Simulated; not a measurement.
Geometry optimisation, RKS PBE0/def2-SVP.

The input (input.yaml):

```yaml
crystal:
  periodic: [false, false, false]
  atoms:
    - { symbol: "N", position_ang: [0.2725, 1.2301, -0.79] }
    - { symbol: C, position_ang: [0.6163, -0.005, -0.2249] }
    - { symbol: F, position_ang: [1.3729, -0.6934, -1.1402] }
    - { symbol: Sb, position_ang: [-1.0525, -1.1842, 0.2646] }
    - { symbol: H, position_ang: [0.73305, 1.32702, -1.77276] }
    - { symbol: H, position_ang: [0.73968, 2.04345, -0.22444] }
    - { symbol: H, position_ang: [1.2346, 0.1776, 0.7053] }
    - { symbol: H, position_ang: [-0.1186, -2.2778, 1.2358] }
    - { symbol: H, position_ang: [-1.4892, -0.1536, 1.6944] }
basis:
  gaussian: { orbitals: def2-SVP }
hamiltonian:
  xc: pbe0
relax:
  f_tol: 0.015
  max_steps: 40
output:
  orbitals: {}
```

Launched with:

```bash
$ dft run input.yaml --threads 1 --pin off --max-ram 2048MiB --backend cpu --events-out ev --progress --plain --runs-dir out
```

Q: Where does it end, and by what steps?

A: It converged. After 9 steps the energy has fallen by 0.750 eV; H5 moved furthest, 0.79 Å.

```json
{"step": "0", "energy less start (eV)": "0.0000", "largest force component (eV/Å)": "3.909", "accepted": "yes"}
{"step": "1", "energy less start (eV)": "-0.3478", "largest force component (eV/Å)": "1.257", "accepted": "yes"}
{"step": "2", "energy less start (eV)": "-0.5049", "largest force component (eV/Å)": "0.653", "accepted": "yes"}
{"step": "3", "energy less start (eV)": "-0.5960", "largest force component (eV/Å)": "0.977", "accepted": "yes"}
{"step": "4", "energy less start (eV)": "-0.7019", "largest force component (eV/Å)": "0.323", "accepted": "yes"}
{"step": "5", "energy less start (eV)": "-0.7438", "largest force component (eV/Å)": "0.193", "accepted": "yes"}
{"step": "6", "energy less start (eV)": "-0.7465", "largest force component (eV/Å)": "0.271", "accepted": "yes"}
{"step": "7", "energy less start (eV)": "-0.7500", "largest force component (eV/Å)": "0.085", "accepted": "yes"}
{"step": "8", "energy less start (eV)": "-0.7503", "largest force component (eV/Å)": "0.028", "accepted": "yes"}
{"step": "9", "energy less start (eV)": "-0.7503", "largest force component (eV/Å)": "0.009", "accepted": "yes"}
```

```xyz
9
Properties=species:S:1:pos:R:3
N 0.407 1.337 -0.677
C 0.735 0.106 -0.092
F 1.614 -0.666 -0.855
Sb -1.088 -1.112 0.174
H -0.030 1.241 -1.590
H 1.206 1.964 -0.757
H 1.224 0.273 0.880
H -0.247 -2.344 1.020
H -1.511 -0.335 1.645
```

Run time: 55 s on 1 thread of Arm Neoverse V1, with other jobs on the host, peak memory 0.27 GiB.
